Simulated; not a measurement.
Sn+, 49 electrons, occupied as [Kr] 4d10 5s1 5p2 (not the ground configuration). All-electron calculation, Dirac Kohn-Sham, exchange-only B88, spin-unpolarised, spherical densities, point nucleus; open shells fill j = l - 1/2 first. Program: a radial shooting solver on a logarithmic mesh with Libxc functionals.

Spin-orbit splittings of the eigenvalues, e(l+1/2) - e(l-1/2), with zeta = 2 splitting/(2l+1) and mean radii in bohr:

2p: occ. 6; splitting (eV) 230.8; zeta (eV) 153.8; <r> j=l-1/2 0.1058; <r> j=l+1/2 0.1112
3p: occ. 6; splitting (eV) 42.13; zeta (eV) 28.08; <r> j=l-1/2 0.3299; <r> j=l+1/2 0.3412
3d: occ. 10; splitting (eV) 8.697; zeta (eV) 3.479; <r> j=l-1/2 0.3125; <r> j=l+1/2 0.3161
4p: occ. 6; splitting (eV) 7.597; zeta (eV) 5.065; <r> j=l-1/2 0.8654; <r> j=l+1/2 0.8952
4d: occ. 10; splitting (eV) 1.048; zeta (eV) 0.4190; <r> j=l-1/2 1.087; <r> j=l+1/2 1.102
5p: occ. 2; splitting (eV) 0.5801; zeta (eV) 0.3868; <r> j=l-1/2 2.824; <r> j=l+1/2 2.934

The calculation behind this needed 0.12 s of wall time on one thread (processor not recorded).
